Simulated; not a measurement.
Values are calculated unless marked as measured or tabulated.
All-electron atom: Br2+ in [Ar] 3d10 4s2 4p3.

Code: a radial shooting solver on a logarithmic mesh with Libxc functionals. Model: Dirac Kohn-Sham, SOGGA, spin-unpolarised, spherical densities, finite nucleus; open shells fill j = l - 1/2 first; Fermi nuclear charge, rms radius 4.1629 fm.

Energy parts (eV):
| part | energy |
|---|---|
| total | -70839.922 |
| kinetic | 72641.552 |
| electron-nucleus | -170398.279 |
| Hartree | 29351.934 |
| exchange-correlation | -2435.128 |

Orbitals (lengths in bohr, moments of r in powers of bohr; <r^-3> diverges for s and p1/2; r(max) is where P^2 peaks):
1s1/2: occ. 2; eigenvalue (eV) -13327.21; <r> 0.04277; r(max) 0.02793; <r^4> 0.00001563; small-component weight 1.61e-02
2s1/2: occ. 2; eigenvalue (eV) -1754.888; <r> 0.1894; r(max) 0.1594; <r^4> 0.003106; small-component weight 3.18e-03
2p1/2: occ. 2; eigenvalue (eV) -1583.117; <r> 0.1628; r(max) 0.1253; <r^4> 0.002137; small-component weight 3.17e-03
2p3/2: occ. 4; eigenvalue (eV) -1535.664; <r> 0.1667; <r^-3> 1297; r(max) 0.1285; <r^4> 0.002311; small-component weight 3.10e-03
3s1/2: occ. 2; eigenvalue (eV) -261.4018; <r> 0.5515; r(max) 0.4844; <r^4> 0.1949; small-component weight 7.66e-04
3p1/2: occ. 2; eigenvalue (eV) -201.6648; <r> 0.5570; r(max) 0.4755; <r^4> 0.2243; small-component weight 7.15e-04
3p3/2: occ. 4; eigenvalue (eV) -194.8263; <r> 0.5675; <r^-3> 188.7; r(max) 0.4842; <r^4> 0.2413; small-component weight 6.95e-04
3d3/2: occ. 4; eigenvalue (eV) -91.1024; <r> 0.5867; <r^-3> 23.89; r(max) 0.4290; <r^4> 0.3944; small-component weight 5.75e-04
3d5/2: occ. 6; eigenvalue (eV) -90.0144; <r> 0.5908; <r^-3> 23.10; r(max) 0.4317; <r^4> 0.4053; small-component weight 5.69e-04
4s1/2: occ. 2; eigenvalue (eV) -41.6404; <r> 1.591; r(max) 1.391; <r^4> 12.75; small-component weight 1.26e-04
4p1/2: occ. 2; eigenvalue (eV) -28.4971; <r> 1.833; r(max) 1.565; <r^4> 23.77; small-component weight 9.61e-05
4p3/2: occ. 1; eigenvalue (eV) -27.8474; <r> 1.863; <r^-3> 18.04; r(max) 1.592; <r^4> 25.33; small-component weight 9.35e-05
4d3/2: occ. 0; eigenvalue (eV) -11.3305; <r> 2.913; <r^-3> 1.028; r(max) 2.357; <r^4> 169.4; small-component weight 4.08e-05
4d5/2: occ. 0; eigenvalue (eV) -11.2852; <r> 2.925; <r^-3> 0.9999; r(max) 2.368; <r^4> 171.9; small-component weight 4.06e-05
5s1/2: occ. 0; eigenvalue (eV) -11.7812; <r> 3.944; r(max) 3.638; <r^4> 439.1; small-component weight 2.87e-05

The highest occupied level is 4p3/2 at -27.847 eV. Summed over all electrons, <r^2> = 24.95 bohr^2, which gives a Langevin (diamagnetic) susceptibility term of -19.8 x 10^-6 cm^3/mol. For comparison, the ionisation energy in NIST's Atomic Spectra Database is 34.87 eV (measured). In exact Kohn-Sham theory the highest level is minus the ionisation energy, but local and semilocal functionals leave it too shallow, through self-interaction and a potential that decays too fast; potentials with the right tail come closer. The electron density at the nucleus is 4.429e+04 e/bohr^3.

Beside tabulated values, note that spin-unpolarised runs miss the spin-polarisation part of the exchange energy of open shells.

Cost: the run behind this needed 0.09 s of wall time on one thread (processor not recorded).
